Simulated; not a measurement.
`C[S][Al]([OH])[SiH3]` + H–F → `C[S][Al]([F])[SiH3]` + H₂O  (ligand exchange at the Al–O bond)

Isolated molecules relaxed with PBE0-D4/def2-TZVP; ΔE leaves out vibrations. CCSD(T)/CBS is the MP2 limit (def2-TZVPP, def2-QZVPP) plus CCSD(T) − MP2 in def2-TZVPP, frozen cores. This one scheme is used for every species. Functionals use def2-TZVPP. B3LYP here is the variant with VWN-RPA as its local correlation; programs differ in this. One conformer a species, not always the lowest.

Question: Is it downhill or uphill in electronic energy at CCSD(T)/CBS, and by how much? (Estimate.)

Answer: The calculation gave: Downhill: ΔE = -47.9 kJ/mol.

Question: What do these levels give: PBE-D4, r2SCAN-D4, B3LYP-D4, ωB97M-V, PBE, r2SCAN, B3LYP, MP2/def2-TZVPP, CCSD/def2-TZVPP, HF/def2-QZVPP, SCS-MP2/def2-QZVPP, MP2/CBS(def2)? (An estimate is asked.)

Answer: The calculation gave: PBE-D4 -46.9, r2SCAN-D4 -48.3, B3LYP-D4 -48.5, ωB97M-V -47.8, PBE -49.1, r2SCAN -48.9, B3LYP -52.0, MP2/def2-TZVPP -43.5, CCSD/def2-TZVPP -46.7, HF/def2-QZVPP -54.9, SCS-MP2/def2-QZVPP -47.9, MP2/CBS(def2) -45.9 kJ/mol.

Largest T1 diagnostic among the species: 0.013.

In def2-TZVPP, CCSD(T) changes the Hartree–Fock value by +7.4 kJ/mol (the triples alone add +1.2 kJ/mol) and MP2 changes it by +9.3 kJ/mol. The D4 term adds +3.5 kJ/mol with B3LYP and +2.0 kJ/mol with PBE0; it sums over pairs of atoms, weighted by their polarisabilities, and B3LYP, whose exchange is more repulsive, gets the larger term.

Wall-clock times of runs on species here (2 to 12 atoms): B97M-V/def2-TZVPP single point (2 runs), 0.45 to 0.55 s each on 2 threads; PBE-D4/def2-TZVPP single point (4 runs), 0.2 to 3 s each on 2 to 4 threads; wB97M-V/def2-TZVPP single point (4 runs), 0.55 to 15 s each on 2 to 4 threads; CCSD(T)/def2-TZVPP single point (4 runs), 0.25 s to 3.3 min each on 2 to 4 threads. They ran on Arm Neoverse V1 or Arm Neoverse V2 (where recorded). Some hosts were shared, and the program was a development build.
